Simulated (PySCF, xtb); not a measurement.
One start, two levels: Bi(CH3)2, start shape: bent 90.

```xyz
9

Bi    -0.4781    -1.0134    -1.0667
C     -0.0815     1.1386    -1.0446
H      0.2472     1.4378    -0.0494
H      0.6979     1.3725    -1.7699
H     -0.9920     1.6791    -1.3038
C      0.0818    -1.1381     1.0452
H     -0.0113    -2.1692     1.3860
H      1.1129    -0.8069     1.1685
H     -0.5770    -0.5003     1.6346
```
Charge 0, spin multiplicity 2.

With GFN2-xTB as run in xtb the first stationary point (first-order saddle, 54i cm⁻¹; Cs, bent, 92°, probably held by the symmetry of the start) lies 13.73 kJ/mol below the start; after following the imaginary mode down by a further 0.65 kJ/mol, the intended bonds are there, in a shape that is bent, 92°; point group C2v.

Problem. What does B3LYP-D3(BJ)/def2-SVP with def2 ECPs, unrestricted, density fitting in PySCF 2.14.0 give from the same start?

Solution. The same connectivity: the first stationary point (first-order saddle, 84i cm⁻¹; Cs, bent, 93°, probably held by the symmetry of the start) lies 18.75 kJ/mol below the start; after following the imaginary mode down by a further 1.86 kJ/mol, the intended bonds are there, in a shape that is bent, 92°; point group C2v.
Distances (Å): Bi1–C2 2.304, Bi1–C6 2.304, C2–H3 1.100, C2–H4 1.100, C2–H5 1.099, C6–H7 1.099, C6–H8 1.100, C6–H9 1.100; angles (°): C2–Bi1–C6 91.6, Bi1–C2–H3 108.9, Bi1–C2–H4 109.0, Bi1–C2–H5 109.7, H3–C2–H4 109.5, H3–C2–H5 109.8, H4–C2–H5 109.8, Bi1–C6–H7 109.7, Bi1–C6–H8 109.0, Bi1–C6–H9 108.9, H7–C6–H8 109.8, H7–C6–H9 109.8, H8–C6–H9 109.5. Spin–orbit coupling is left out, which matters for heavy atoms.
GFN2-xTB: This xTB method has no spin polarisation; the multiplicity only sets the occupations.
B3LYP-D3(BJ): <S²> = 0.75. Bonds are judged by distance (1.2 times the sum of covalent radii, 1.32 for bridging hydrogen, 1.5 where pieces are held stiffly; atoms across a flat four-ring of two O, N, S or halogen bridges, and doubly bridged s-block atoms, are not joined).
